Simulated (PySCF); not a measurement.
B(F)2(Cl)(OH2) (BClF₂H₂O), SMILES FB(F)Cl.O (of its parts, which are bonded in the computed structure), neutral, multiplicity 1. Atoms are numbered in the order given.

```xyz
7

B      0.2761     0.2178     0.0000
F      0.8043     0.7047     1.1453
F      0.8043     0.7047    -1.1453
Cl    -0.1870    -1.5229     0.0000
O     -1.2716     1.0957     0.0000
H     -1.2527     1.6751    -0.7803
H     -1.2527     1.6751     0.7803
```
Charge 0, spin multiplicity 1.

Coordinates come from a B3LYP-D3(BJ)/def2-SVP optimisation.

The numbers are results of PBE0/pcSseg-1 (PySCF), not measurements.

GIAO shieldings, no solvent; atoms alike by connectivity are averaged. δ = σ(ref) − σ: ¹¹B against BF3 (σ = 88.8 ppm); ¹⁹F against CFCl3 (σ = 167.2 ppm); ³⁵Cl against HCl (σ = 945.9 ppm); ¹⁷O against H2O (σ = 334.2 ppm); ¹H against TMS (σ = 31.56 ppm), references at their B3LYP-D3(BJ)/def2-TZVP geometries, non-relativistic (without spin–orbit terms, shifts of atoms bonded to Cl or Br come out too high).

| nucleus | atoms | count | δ (ppm) |
|---|---|---|---|
| ¹¹B | B1 | 1 | -3.2 |
| ¹⁹F | F2, F3 | 2 | -125.3 |
| ³⁵Cl | Cl4 | 1 | 45.0 |
| ¹⁷O | O5 | 1 | 90.1 |
| ¹H | H6, H7 | 2 | 3.74 |
